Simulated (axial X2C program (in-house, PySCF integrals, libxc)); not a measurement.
**Potential curves of McCl, two-component**

Calculated with an in-house all-electron X2C program for linear molecules (integrals from PySCF). Two-component (2c) means X2C with spin–orbit coupling and atomic mean-field two-electron Coulomb and Gaunt terms. Basis: Mc dyall-v2z [12s14p11d7f], Cl dyall-v2z [6s6p1d] (cores contracted in-house); Gaussian nuclei, density fitting, unrestricted open shells. Masses: Mc 290 u (mass number), Cl 34.969 u.

State: Ω = 0 (closed shell). Energies in kJ/mol from the fragments at the same level (Mc + Cl). Fits are polynomials in 1 − R0/R over 0.85 to 1.23 times the lowest point R0.

```tsv
R (Å)	r2SCAN	TPSSh
2.3504	-251.19	-248.88
2.4090	-281.17	-278.99
2.5198	-318.81	-316.94
2.6029	-334.63	-333.03
2.6859	-342.69	-341.31
2.7690	-344.90	-343.75
2.8659	-342.10	-341.19
2.9628	-335.16	-334.49
3.0874	-322.33	-321.95
3.2397	-303.27	-303.25
3.4613	-273.34	-273.80
```

Occupations by symmetry block were frozen at the best pattern of an incomplete PBE0 search. Closed shells are restricted here (equal orbitals for both partners); the stretched side of such a curve lies too high. De is counted from the lowest determinant-based energies of the atoms at the same level, without counterpoise correction. The 2c atoms are single determinants rather than J levels; their spin–orbit lowering is only partly caught, and De is too large by that part. This holds for r2SCAN, TPSSh. The functionals have no current-density term, which raises determinants with orbital currents, atoms included. The 2c closed shell (π1/2)² is the Ω = 0⁺ component of the spin-free π² triplet, mixed with the ¹Σ⁺ state; no single spin-free determinant represents it.

Task: What are Re, ωe and De at the r2SCAN level?

Result: At r2SCAN, 2c: Re = 2.766 Å, ωe ≈ 239 cm⁻¹, De = 3.57 eV to Mc + Cl; Be follows as 0.0706 cm⁻¹.

Task: Fit the TPSSh curve near its minimum: give the equilibrium distance, the harmonic wavenumber and the well depth.

Result: At TPSSh, 2c: Re = 2.770 Å, ωe ≈ 238 cm⁻¹, De = 3.56 eV to Mc + Cl; Be follows as 0.0704 cm⁻¹.

Of two timed runs behind this (inputs of 2 atoms), the shorter took 5 s of wall time and the longer 7.7 s, on one thread of Intel Xeon at 2.3 GHz. The hosts were shared with other jobs, which can slow a run.
